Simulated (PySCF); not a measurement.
Gas-phase equilibrium of 1 mol NF3, 0.15 mol H2O at 2500 K and 10.0 bar, among 26 species (NH, O2, F2, N2, O, NO, F, HO2, HOF, H2O, H, FO, H2O2, O3, HF, H2, N2H2, NH2OH, N, N2O, NH3, F2O, NO2, NF3, NH2, OH). Only gases are allowed; each row takes one source of thermochemistry for all species, and Cantera finds the minimum.

Energies from PySCF, thermal terms from the rigid-rotor harmonic-oscillator model, ideal gas at 1 bar. The comparison is the NASA 1993 polynomial table, which mixes measured and estimated data. † marks an energy on the PBE0/def2-TZVP geometry and frequencies. MP2 freezes the core. Open shells (unrestricted) among the columns below: O2 (multiplicity 3), O (multiplicity 3, electronic degeneracy 9), NO (multiplicity 2, electronic degeneracy 4), F (multiplicity 2, electronic degeneracy 6), FO (multiplicity 2, electronic degeneracy 4); the rest are closed-shell singlets. Spin-orbit splitting is ignored; it lowers the true energy and changes the entropy of O, NO, F, FO. B3LYP is the form with VWN-RPA correlation. MP2 isn't extrapolated to the basis-set limit. The harmonic model lacks anharmonicity and excited electronic states, which grow with temperature; levels with a mode under 35 cm⁻¹ are left out. The table's entry may be an old estimate for FO (not checked at source).

Molecules larger than those listed are left out. Also missing: (HF)n, which can matter at low temperature or high pressure. Table species left out: FO2, HNO, HNO2, HNO3, H2F2, H3F3, H4F4, NF, NF2, NO3, N2H4.

Mole fractions:

```tsv
thermochemistry	x F	x N2	x HF	x O2	x F2	x NO	x O	x FO
table	0.75	0.14	0.084	0.019	0.0034	0.0029	0.00063	0.00022
B3LYP/def2-TZVP†	0.75	0.14	0.084	0.019	0.0016	0.0032	0.00051	0.00022
BLYP/def2-TZVP†	0.74	0.14	0.085	0.019	0.015	0.0033	0.00016	0.00065
M06-2X/def2-TZVP†	0.75	0.14	0.084	0.019	0.00089	0.0025	0.00059	0.00011
MP2/def2-SVP†	0.75	0.14	0.084	0.020	0.00068	0.0017	0.00077	2.4e-5
MP2/def2-TZVPP†	0.75	0.14	0.084	0.020	0.0029	0.0017	0.00044	6.3e-5
ωB97M-V/def2-TZVP†	0.75	0.14	0.084	0.019	0.0019	0.0029	0.00053	0.00021
```
The most sensitive of these is FO: it spans a factor of 10^1.4 over these rows; at this temperature one factor of ten is RT ln 10 = 48 kJ/mol.
